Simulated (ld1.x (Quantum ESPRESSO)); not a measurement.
# Pseudopotential generation for platinum (Pt): ultrasoft, BLYP, scalar-relativistic.

```
Element                 : platinum
Generator               : ld1.x (Quantum ESPRESSO) 7.5
Type                    : ultrasoft
Functional              : BLYP
Relativity              : scalar-relativistic
Frozen core             : [Kr] 4d10 4f14 5s2
Valence charge          : 16
Reference configuration : 5p6 5d9 6s0.75 6p0.25
Partial waves           : 6s (bound): rcut 1.35, rcutus 1.80 bohr; 6s channel at 0.5 Ry: rcut 1.35, rcutus 1.80 bohr; 5p (bound): rcut 1.45, rcutus 1.75 bohr; 6p (bound): rcut 1.45, rcutus 1.75 bohr; 5d (bound): rcut 1.35, rcutus 1.70 bohr; 5d channel at -0.15 Ry: rcut 1.35, rcutus 1.70 bohr
Local potential         : all-electron potential smoothed inside 1.50 bohr (lloc = -1)
Core correction         : none
Augmentation charge     : built from norm-conserving waves at rcut, not smoothed further
```

All-electron outer shells of the reference configuration (BLYP, scalar-relativistic, ld1.x):

```tsv
shell	level (eV)	outermost node (bohr)	outermost maximum (bohr)
5s	-102.36	0.49	0.87
4f	-70.52	–	0.38
5p	-56.49	0.53	0.98
5d	-6.57	0.57	1.26
6s	-6.08	1.14	2.38
6p	-1.18	1.36	3.64
```

Problem. Does the generator finish with these settings?

Solution. No. ld1.x (Quantum ESPRESSO) 7.5 stopped with "run_pseudo: Errors in PS-KS equation": the pseudo-atom solver did not find the valence states with the expected number of nodes, which is the usual sign of a ghost state. Before that it printed "Warning: n=1, l=0 expected 0 nodes, found 1".

The run behind this lasted 2.2 s of wall time on one thread (processor not recorded).
